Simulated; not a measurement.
Results of a calculation; reference values are marked as such.
All-electron atom: Es III in [Rn] 5f11.

Code: a radial shooting solver on a logarithmic mesh with Libxc functionals. Model: scalar-relativistic Kohn-Sham, r2SCAN, spin-unpolarised, spherical densities, finite nucleus; meta-GGA in the generalised Kohn-Sham scheme; Fermi nuclear charge, rms radius 5.85 fm (estimated from 0.836 A^(1/3) + 0.57 fm).

Energy parts (eV):
part                       energy
total                  -919686.45
kinetic                1117704.67
electron-nucleus      -2360150.77
Hartree                 337451.72
exchange-correlation    -14692.07

Orbitals (lengths in bohr, moments of r in powers of bohr; <r^-3> diverges for s and p1/2; r(max) is where P^2 peaks; r(90%) holds 90 % of the orbital's charge):
orbital  occ.  eigenvalue (eV)       <r^4>    r(max)  r(90%)  <r^-3>
1s          2        -139150.6   1.313e-07  0.007063  0.0228       -
2s          2        -26829.11  0.00001729   0.04295  0.0802       -
2p          6        -21666.08  0.00001709   0.03756  0.0799   65370
3s          2        -6956.209   0.0006068    0.1222   0.194       -
3p          6        -5542.877   0.0007704    0.1268   0.207   16360
3d         10        -4449.106   0.0006029    0.1042   0.195    1685
4s          2        -1864.512     0.01180    0.2712   0.406       -
4p          6        -1402.985     0.01702    0.2933   0.445    4474
4d         10        -984.1561     0.02101    0.2959   0.471   426.6
4f         14        -558.5545     0.02169    0.2541   0.476   97.88
5s          2        -437.9178      0.1970    0.5545   0.817       -
5p          6        -291.3231      0.3316    0.6193   0.931    1128
5d         10        -148.4624      0.6445    0.6904    1.10   90.64
6s          2         -73.7492       4.903     1.168    1.83       -
6p          6         -39.8024       12.97     1.420    2.34   168.4
5f         11         -18.9016       5.795    0.8455    1.84   10.59
7s          0         -14.6018       213.7     2.943    4.72       -
6d          0         -12.5117       111.9     2.083    4.03   5.685
7p          0          -9.1860       705.8     3.942    6.37   18.44

The highest occupied level is 5f at -18.902 eV. The density falls to 0.001 e/bohr^3 at r = 3.51 bohr. Summed over all electrons, <r^2> = 53.09 bohr^2, which gives a Langevin (diamagnetic) susceptibility term of -42 x 10^-6 cm^3/mol.

Run time: the calculation behind this needed 0.2 s of wall time on one thread (processor not recorded).
